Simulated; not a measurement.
`C=C([SeH])BF` + SiH₄ → `C=C([SeH])B[SiH3]` + H–F  (formal exchange of groups at a B–F bond)

Program: an electronic-structure code. Geometries: PBE0-D4/def2-TZVP. ΔE: electronic, gas phase. CBS: MP2 limit from def2 TZ/QZ plus the TZ coupled-cluster correction, frozen cores. This one scheme is used for every species. DFT in def2-TZVPP. B3LYP here is the variant with VWN-RPA as its local correlation; programs differ in this. For Se outer-core shells are correlated without core-valence functions, which leaves a few kJ/mol of doubt a bond. Scalar relativity is left out up to krypton. Each species was taken in one conformer, which may not be the lowest.

Question: Is it downhill or uphill in electronic energy at CCSD(T)/CBS, and by how much? (An estimate is asked.)

Answer: Computed: Uphill: ΔE = +39.5 kcal/mol.

Question: What do these levels give: BLYP-D4, PBE0-D4, CAM-B3LYP-D4, BLYP, B3LYP, CCSD(T)/def2-TZVPP? (Best estimate.)

Answer: the program gave: BLYP-D4 41.3, PBE0-D4 38.8, CAM-B3LYP-D4 44.1, BLYP 44.2, B3LYP 44.4, CCSD(T)/def2-TZVPP 40.9 kcal/mol.

Question: What do rigid-rotor, harmonic-oscillator terms from PBE0-D4/def2-TZVP frequencies (298.15 K, 1 bar) make of the CCSD(T)/CBS value? (Estimate.)

Answer: The calculation gave: ΔZPE = -0.3 kcal/mol, ΔH = +39.9 kcal/mol, ΔS = 22 J/(mol·K), ΔG = +38.4 kcal/mol. Modes under 50 cm⁻¹ make the entropy rough.

Largest T1 diagnostic among the species: 0.012.

At CCSD(T), def2-SVP lies +7.6 kcal/mol from the extrapolated value and def2-TZVPP +1.4 kcal/mol. The D4 term adds −2.5 kcal/mol with B3LYP and −1.4 kcal/mol with PBE0; it sums over pairs of atoms, weighted by their polarisabilities, and B3LYP, whose exchange is more repulsive, gets the larger term. In def2-TZVPP, CCSD(T) changes the Hartree–Fock value by −7.6 kcal/mol (the triples alone add −1.0 kcal/mol) and MP2 changes it by −7.5 kcal/mol.

Wall times of runs on species here (2 to 12 atoms): BLYP-D4/def2-TZVPP single point (4 runs), 0.15 to 3.4 s each; PBE0-D4/def2-TZVPP single point (4 runs), 0.15 to 6 s each; B3LYP-D4/def2-TZVPP single point (4 runs), 0.25 to 10 s each; CCSD(T)/def2-SVP single point (4 runs), 0.15 to 14 s each; PBE0-D4/def2-TZVP vibrational analysis (4 runs), 1.2 s to 4.6 min each; CCSD(T)/def2-TZVPP single point (4 runs), 0.25 s to 7.9 min each. They ran on 2 to 4 threads of Arm Neoverse V1 (where recorded). Some hosts were shared, and the program was a development build.
